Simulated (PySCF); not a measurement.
Ga(F)2(OH)(AsH3) (AsF2GaH4O), SMILES [AsH3].[Ga]([F])([OH])[F] (of its parts, which are bonded in the computed structure), neutral, multiplicity 1. Atoms are numbered in the order given.

```xyz
9

Ga     0.0249     0.5287     0.7790
F      1.7547     0.2529     0.9370
F     -1.0146    -0.4634     1.7967
O     -0.5428     2.1508     0.3080
H     -1.4178     2.3447     0.6602
As    -0.0490    -0.9112    -1.3914
H      0.4560    -2.3245    -1.2648
H      0.8098    -0.4644    -2.5456
H     -1.3226    -1.1902    -2.1492
```
Charge 0, spin multiplicity 1.

Geometry: PBE0-D3(BJ)/def2-SVP. The values are those of a single conformer.

Two levels are set side by side: PBE/pcSseg-1 (PySCF) and PBE0/pcSseg-1 (PySCF). GIAO shifts against AsH3 (⁷⁵As), CFCl3 (¹⁹F), H2O (¹⁷O), TMS (¹H) at the same level; non-relativistic, no solvent, atoms listed together averaged. Differences are taken from unrounded values.

```json
[
 {"quantity": "δ(¹⁷O) of O4 (ppm)", "PBE0": "30.5"},
 {"quantity": "δ(¹H) of H5 (ppm)", "PBE0": "1.30"},
 {"quantity": "δ(⁷⁵As) of As6 (ppm)", "PBE0": "117.0"}
]
```

Task: What does PBE give, and how far is it from PBE0? (Estimate from the structure and the level; the computed values follow.)

Result: 
```csv
quantity,PBE,PBE minus PBE0
δ(¹⁷O) of O4 (ppm),49.6,19.0
δ(¹H) of H5 (ppm),1.47,0.18
δ(⁷⁵As) of As6 (ppm),115.4,-1.6
```

Rough cost on one machine, each run with all the roots and properties that it gave: PBE0 against PBE within a factor of 2.
